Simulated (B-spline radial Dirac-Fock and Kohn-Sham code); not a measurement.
## Compton profile of Pa⁺

System: the Pa⁺ ion in the configuration [Rn] 5f1 6d1 7s2 (not the ground configuration).

The computed values come from a radial finite-basis atomic code: the impulse approximation on Dirac-Fock orbitals of the configuration average with a finite nucleus. pz is in atomic units of momentum; subshell profiles are per electron, for a selection of subshells; open shells are spread over both j values by their weights.

| pz | J total | J 2p1/2 | J 3p1/2 | J 4p1/2 | J 7s1/2 |
| --- | --- | --- | --- | --- | --- |
| 0 | 13.14 | 0.0130 | 0.0346 | 0.0738 | 1.52 |
| 0.1 | 12.82 | 0.0130 | 0.0346 | 0.0738 | 1.37 |
| 0.2 | 12.02 | 0.0130 | 0.0346 | 0.0738 | 1.00 |
| 0.3 | 11.10 | 0.0130 | 0.0346 | 0.0738 | 0.605 |
| 0.4 | 10.34 | 0.0130 | 0.0346 | 0.0738 | 0.313 |
| 0.5 | 9.778 | 0.0130 | 0.0346 | 0.0738 | 0.159 |
| 0.6 | 9.345 | 0.0130 | 0.0346 | 0.0738 | 0.103 |
| 0.8 | 8.536 | 0.0130 | 0.0346 | 0.0737 | 0.0920 |
| 1 | 7.672 | 0.0130 | 0.0346 | 0.0737 | 0.0759 |
| 1.2 | 6.881 | 0.0130 | 0.0346 | 0.0736 | 0.0465 |
| 1.4 | 6.260 | 0.0130 | 0.0346 | 0.0734 | 0.0238 |
| 1.6 | 5.805 | 0.0130 | 0.0346 | 0.0731 | 0.0122 |
| 1.8 | 5.462 | 0.0130 | 0.0345 | 0.0727 | 0.00801 |
| 2 | 5.176 | 0.0130 | 0.0345 | 0.0722 | 0.00716 |
| 2.5 | 4.517 | 0.0130 | 0.0345 | 0.0703 | 0.00655 |
| 3 | 3.876 | 0.0130 | 0.0344 | 0.0673 | 0.00412 |
| 4 | 2.915 | 0.0130 | 0.0340 | 0.0581 | 0.00101 |
| 5 | 2.409 | 0.0130 | 0.0334 | 0.0458 | 0.000746 |
| 7 | 1.785 | 0.0130 | 0.0308 | 0.0220 | 0.000362 |
| 10 | 1.070 | 0.0128 | 0.0241 | 0.00645 | 8.61e-05 |
| 15 | 0.5279 | 0.0122 | 0.0113 | 0.00487 | 4.08e-05 |
| 20 | 0.3021 | 0.0111 | 0.00395 | 0.00242 | 9.12e-06 |
| 30 | 0.1214 | 0.00785 | 0.00127 | 0.000339 | 5.95e-06 |
| 40 | 0.05827 | 0.00484 | 0.00117 | 0.000288 | 1.56e-06 |
| 60 | 0.01911 | 0.00159 | 0.000490 | 0.000135 | < 1e-6 |
| 100 | 0.004483 | 0.000211 | 6.40e-05 | 1.77e-05 | < 1e-6 |

J(0) = 13.14. The 7s1/2 subshell gives the largest part, 23 %.

Mean momentum ⟨p⟩ by subshell (a.u.): 1s1/2 109, 2s1/2 38.8, 2p1/2 50.3, 2p3/2 40.8, 3s1/2 19.2, 3p1/2 22.9, 3p3/2 20.0, 3d3/2 24.1, 3d5/2 23.2, 4s1/2 10.3, 4p1/2 11.6, 4p3/2 10.4, 4d3/2 11.6, 4d5/2 11.3, 4f5/2 12.3, 4f7/2 12.1, 5s1/2 5.05, 5p1/2 5.43, 5p3/2 4.89, 5d3/2 4.93, 5d5/2 4.77, 5f5/2 3.58, 5f7/2 3.51, 6s1/2 2.19, 6p1/2 2.22, 6p3/2 1.93, 6d3/2 1.50, 6d5/2 1.44, 7s1/2 0.749.
